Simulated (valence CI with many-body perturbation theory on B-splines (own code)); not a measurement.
## Ds⁷¹⁺: calculated level list

Computed by relativistic CI+MBPT: three valence electrons over a frozen Dirac-Fock core [Kr], a basis of 7 s, 7 p, 8 d, 6 f, 4 g, 1 h functions for each j, with the one-electron correlation potential Σ1 (screened to all orders), the two-electron term Σ2, the three-electron term Σ3, Breit, model QED; selected single and double excitations, second order for the rest, scaled by the run's own slope (own B-spline code, finite nucleus).

No measured spectrum was set against this ion. As an estimate, large intervals hold to a few tenths of a per cent, small ones and those within an open d or f shell to about a per cent. Excitations out of the core, of the other parity, are not computed and may begin above about 244 eV (a cautious bound); beyond it only levels of the ground parity were kept, without lifetimes.

Levels 1 to 19 of 19, with energies above the lowest level, (4d3/2^3) J=3/2. "Leading %" is the weight of the configuration and term that name the level; weights of strongly mixed levels are sums over their largest components and can fall short. In the jj column 3d3/2^4 stands for four electrons in 3d with j = 3/2. Lifetimes count E1, E2, E3, M1 and M2 decay at the calculated energies, and are blank where another channel may lead or the interval is too uncertain; long ones can be off by a factor of two.

```
No.  Configuration  Term     J  E (eV)  Leading %  Lifetime  Second component             Leading jj
  1            4d3    2D   3/2    0.00         44                 37 % 4d3 4F        4d3/2^3 (100 %)
  2            4d3    4F   5/2  140.33         77   33.3 ns       20 % 4d3 2D  4d3/2^2 4d5/2 (100 %)
  3            4d3    4P   3/2  143.92         38   43.1 ns       35 % 4d3 4F  4d3/2^2 4d5/2 (100 %)
  4            4d3    2H   9/2  147.25         51                 40 % 4d3 2G  4d3/2^2 4d5/2 (100 %)
  5            4d3    2G   7/2  147.82         51   17.0 μs       26 % 4d3 2F  4d3/2^2 4d5/2 (100 %)
  6            4d3    4P   1/2  147.83         55    117 ns       45 % 4d3 2P  4d3/2^2 4d5/2 (100 %)
  7            4d3    2D   5/2  164.69         54    586 ns       25 % 4d3 2F  4d3/2^2 4d5/2 (100 %)
  8            4d3    4F   7/2  286.48         74                 24 % 4d3 2G  4d3/2 4d5/2^2 (100 %)
  9            4d3    4F   9/2  290.30         46                 39 % 4d3 2H  4d3/2 4d5/2^2 (100 %)
 10            4d3    4P   3/2  293.19         40                 35 % 4d3 2D  4d3/2 4d5/2^2 (100 %)
 11            4d3    4P   5/2  295.30         50                 29 % 4d3 2D  4d3/2 4d5/2^2 (100 %)
 12            4d3    2P   1/2  295.36         55                 45 % 4d3 4P  4d3/2 4d5/2^2 (100 %)
 13            4d3    2H  11/2  296.59        100                              4d3/2 4d5/2^2 (100 %)
 14            4d3    2F   7/2  302.27         72                 26 % 4d3 2G  4d3/2 4d5/2^2 (100 %)
 15            4d3    2F   5/2  302.90         47                 40 % 4d3 2D  4d3/2 4d5/2^2 (100 %)
 16            4d3    2D   3/2  316.75         86                 10 % 4d3 2P  4d3/2 4d5/2^2 (100 %)
 17            4d3    2G   9/2  436.64         46                 44 % 4d3 4F        4d5/2^3 (100 %)
 18            4d3    2P   3/2  445.46         47                 34 % 4d3 2D        4d5/2^3 (100 %)
 19            4d3    2D   5/2  452.06         56                 20 % 4d3 2F        4d5/2^3 (100 %)
```

The ionisation energy to 4d2 3F_2 of the next ion comes out as 5399.1 eV (NIST: 5400 ± 60 eV (theoretical)). All 19 levels together are meant to be complete up to 243.90 eV.

The run behind this took 27 s of wall time on one thread of Intel Xeon at 2.3 GHz. The host was shared with other jobs.
